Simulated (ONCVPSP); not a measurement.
## curium (Cm) ONCV: all-electron and pseudo phase curves

```
Element                 : curium
Generator               : ONCVPSP 4.0.1
Type                    : optimised norm-conserving Vanderbilt (ONCV)
Functional              : LDA (Perdew-Wang 92)
Relativity              : scalar-relativistic
Frozen core             : [Xe] 4f14 5d10
Valence charge          : 18
Reference configuration : 5f7 6s2 6p6 6d1 7s1 7p1
Partial waves           : 6s+7s: rc 2.50 bohr, ncon 4, nbas 9, qcut 4.9 1/bohr, 2 projectors; 6p+7p: rc 2.70 bohr, ncon 4, nbas 9, qcut 4.5 1/bohr, 2 projectors; 6d: rc 2.45 bohr, ncon 3, nbas 8, qcut 4.1 1/bohr, 2 projectors, debl 2.1 Ha; 5f: rc 1.55 bohr, ncon 4, nbas 8, qcut 13.1 1/bohr, local
Local potential         : the f channel
Core correction         : Teter function, fcfact 5.75, rcfact 1.3
```

The phase is arctan(r·R′/R) of the radial function R(r), unwrapped; energies in Ha, scanned from -4 to 5 Ha. A pole is an energy at which the radial function vanishes at the test radius. The pseudo phase is shifted by a multiple of π to meet the all-electron one at the reference energy, and phase errors are pseudo minus all-electron; the curves can meet again beyond the range given. Levels narrower than the energy grid can be missing from the lists of poles. Where the grid stepped over a known ghost or core level, its pole and its step of π were put in at the level’s energy.

Problem. For each channel, where are the poles, and over which energies does the pseudopotential scatter like the atom?

Solution.

| channel | radius (bohr) | reference energy (Ha) | poles, all-electron | poles, pseudo | unbroken range about the reference energy with phases within 0.05 rad | phase error 1 Ha above the reference energy (rad) |
| --- | --- | --- | --- | --- | --- | --- |
| s | 2.53 | -0.21 | -2.05, 2.16 | -2.05, 2.07 | below 3.0 | -0.002 |
| p | 2.74 | -0.07 | -0.86, 2.63 | -2.44, -0.86, 2.58 | -2.4 to 3.7 | -0.002 |
| d | 2.49 | -0.12 | 0.85 | 0.84 | below 2.2 | -0.001 |
| f | 1.57 | -0.31 | 0.56 | 0.58 | below 2.3 | +0.006 |

Note: ghosts flagged at negative energy: s at -202.7 eV, p at -66.3 eV; GHOST(+) flagged for d at 62.0 eV. A true bound ghost makes a file unfit for plane-wave use.

Phases in the s channel:

```
E (Ha)  all-electron  pseudo
 -3.98         1.380   1.380
 -3.50         1.356   1.356
 -3.02         1.316   1.316
 -2.54         1.203   1.203
 -2.06        -1.558  -1.558
 -1.58        -1.812  -1.812
 -1.10        -1.943  -1.944
 -0.62        -2.199  -2.199
 -0.14        -3.062  -3.062
  0.34        -4.146  -4.147
  0.82        -4.468  -4.470
  1.30        -4.596  -4.600
  1.78        -4.669  -4.676
  2.26        -4.723  -4.736
  2.74        -4.772  -4.802
  3.22        -4.829  -4.924
  3.70        -4.917  -5.738
  4.18        -5.121  -7.600
  4.66        -6.117  -7.777
```

Cost: the ONCVPSP run behind this took 4.7 s on one thread (processor not recorded).
